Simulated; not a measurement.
C4H11NSi, SMILES C[SiH2]N=C(C)C. Atoms are numbered in the order given.

```xyz
17

C      2.8516    -0.1982    -0.5506
Si     1.1820    -0.7520     0.0950
N      0.0026     0.4987    -0.2466
C     -1.2395     0.5192     0.0296
C     -1.9682    -0.6057     0.7503
C     -2.0842     1.7093    -0.3589
H      2.8035    -0.0194    -1.6366
H      3.6263    -0.9576    -0.3569
H      3.1579     0.7426    -0.0660
H      0.7848    -2.0404    -0.5624
H      1.2670    -1.0052     1.5711
H     -1.5154    -0.7695     1.7424
H     -3.0406    -0.4059     0.8861
H     -1.8563    -1.5469     0.1870
H     -2.9093     1.3944    -1.0214
H     -2.5535     2.1553     0.5355
H     -1.4681     2.4615    -0.8674
```

Geometry: B3LYP-D3(BJ)/def2-SVP. This is a generated structure with no PubChem entry under its InChIKey; it may be hypothetical. Other conformers were not sampled.

Two levels are set side by side: PBE-D3(BJ)/def2-SVP and B3LYP-D3(BJ)/def2-SVP. Each level has its own optimised geometry; the coordinates shown are those of the second. Differences are taken from unrounded values.

```tsv
quantity	B3LYP-D3(BJ)	PBE-D3(BJ)	PBE-D3(BJ) minus B3LYP-D3(BJ)
mean bond length (Å)	1.303	1.310	0.007
bond C1–Si2 (Å)	1.874	1.884	0.010
bond Si2–N3 (Å)	1.753	1.754	0.002
bond N3–C4 (Å)	1.273	1.281	0.008
bond C4–C5 (Å)	1.522	1.518	-0.004
bond C4–C6 (Å)	1.510	1.515	0.005
bond C1–H7 (Å)	1.102	1.109	0.007
bond C1–H8 (Å)	1.102	1.109	0.007
bond C1–H9 (Å)	1.102	1.108	0.006
bond Si2–H10 (Å)	1.500	1.519	0.019
bond Si2–H11 (Å)	1.500	1.506	0.006
bond C5–H12 (Å)	1.103	1.111	0.008
bond C5–H13 (Å)	1.099	1.110	0.011
bond C5–H14 (Å)	1.103	1.106	0.003
bond C6–H15 (Å)	1.104	1.111	0.007
bond C6–H16 (Å)	1.104	1.111	0.007
bond C6–H17 (Å)	1.097	1.105	0.007
```

GGA bonds tend to be longer and softer than those of functionals with exact exchange. Differences between two approximate levels are no errors against the true value.
